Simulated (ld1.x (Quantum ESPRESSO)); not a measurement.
## PBE PAW dataset for Pa, scalar-relativistic all-electron reference.

```
Element                 : protactinium (Pa)
Generator               : ld1.x (Quantum ESPRESSO) 7.5
Type                    : PAW
Functional              : PBE
Relativity              : scalar-relativistic
Frozen core             : [Xe] 4f14 5d10
Valence charge          : 13
Reference configuration : 5f3 6s2 6p6 6d0 7s2 7p0
Partial waves           : 6s (bound): rcut 0.75, rcutus 0.90 bohr; 7s (bound): rcut 0.75, rcutus 0.90 bohr; 6p (bound): rcut 2.70, rcutus 3.45 bohr; 7p (bound, empty): rcut 2.70, rcutus 3.45 bohr; 6d (bound, empty): rcut 2.85, rcutus 3.95 bohr; 6d channel at 0.15 Ry: rcut 2.85, rcutus 3.95 bohr; 5f (bound): rcut 1.45, rcutus 1.85 bohr; 5f channel at 3.45 Ry: rcut 1.45, rcutus 1.85 bohr
Local potential         : all-electron potential smoothed inside 3.00 bohr (lloc = -2)
Core correction         : Bessel-smoothed model core, default radius (core density twice the valence density)
Augmentation charge     : BESSEL, radius 0.75 bohr
```

All-electron outer shells of the reference configuration (PBE, scalar-relativistic, ld1.x):

```tsv
shell	level (eV)	outermost node (bohr)	outermost maximum (bohr)
5p	-193.52	0.41	0.71
5d	-89.89	0.43	0.82
6s	-43.49	0.80	1.39
6p	-20.75	0.91	1.67
7s	-3.84	1.81	3.68
6d	-1.77	1.11	2.59
7p	-1.10	2.32	5.28
5f	-0.24	0.45	1.14
```

Problem. Is a potential produced?

Solution. No. ld1.x (Quantum ESPRESSO) 7.5 stopped with "run_pseudo: Errors in PS-KS equation": the pseudo-atom solver did not find the valence states with the expected number of nodes, which is the usual sign of a ghost state. Before that it printed "Warning: n=1, l=0 expected 0 nodes, found 1".

Time and hardware: the run behind this lasted 0.96 s of wall time on one thread (processor not recorded).
